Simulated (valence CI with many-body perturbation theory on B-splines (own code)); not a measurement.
**Ac LVII in three bases**

Calculated by relativistic CI+MBPT: five valence electrons over a frozen Dirac-Fock core [Ar] 3d10, a basis of 9 s, 9 p, 8 d, 6 f, 3 g, 1 h functions for each j, with the one-electron correlation potential Σ1, the two-electron term Σ2, the three-electron term Σ3, Breit, model QED; selected CI, second order for the rest, scaled by the run's own slope (own B-spline code, finite nucleus).

The last digits are not significant, and no measured levels were compared; by estimate large intervals hold to a few tenths of a per cent, small ones and those within an open d or f shell to about a per cent. Among the levels kept, up to 620 cm⁻¹ of a level comes from second order outside the variational space, and about a tenth of that is noise between levels of different J, which matters for small intervals.

The reference run has the lowest level (4s^2 4p1/2^2 4p3/2) J=3/2 and an ionisation energy of 3481.63 eV. Its largest variational space holds 20000 state functions.

Levels are named by their leading jj configuration (3d3/2^4 stands for four electrons in 3d with j = 3/2), which in mixed levels can hold well under half, so a name can repeat and another be missing. Letters in brackets count levels of one name in rising energy.

Changed runs:
A. basis 6 s, 6 p, 5 d, 3 f, 1 g
B. basis 5 s, 5 p, 4 d, 2 f

Excitation energies of the reference run in cm⁻¹, and shifts in cm⁻¹:

```tsv
Level	Reference	A	B
(4s^2 4p1/2^2 4d3/2) J=3/2	1684160	+148	+953
(4s^2 4p1/2 4p3/2^2) J=3/2	2015980	-199	-673
(4s^2 4p1/2 4p3/2^2) J=5/2	2072130	-44	-67
(4s^2 4p1/2 4p3/2^2) J=1/2	2144860	+19	+181
(4s^2 4p1/2^2 4d5/2) J=5/2	2190620	+200	+1132
(4s 4p1/2^2 4p3/2^2) J=5/2	3145060	-178	-577
(4s 4p1/2^2 4p3/2^2) J=1/2	3305620	-25	+28
(4s 4p1/2^2 4p3/2^2) J=3/2	3321520	-51	-23
(4s^2 4p1/2 4p3/2 4d3/2) J=5/2 [a]	3689150	-65	+114
(4s^2 4p1/2 4p3/2 4d3/2) J=3/2 [a]	3697510	-103	-24
(4s^2 4p1/2 4p3/2 4d3/2) J=1/2 [a]	3698150	-132	-137
(4s^2 4p1/2 4p3/2 4d3/2) J=7/2	3747970	+166	+1200
Ionisation energy (eV)	3481.63	-0.05	-0.19
```

Cost: 3 timed runs behind this took 36 to 74 s of wall time each, on one thread of Arm Neoverse V1. The hosts were shared, so the times are rough.
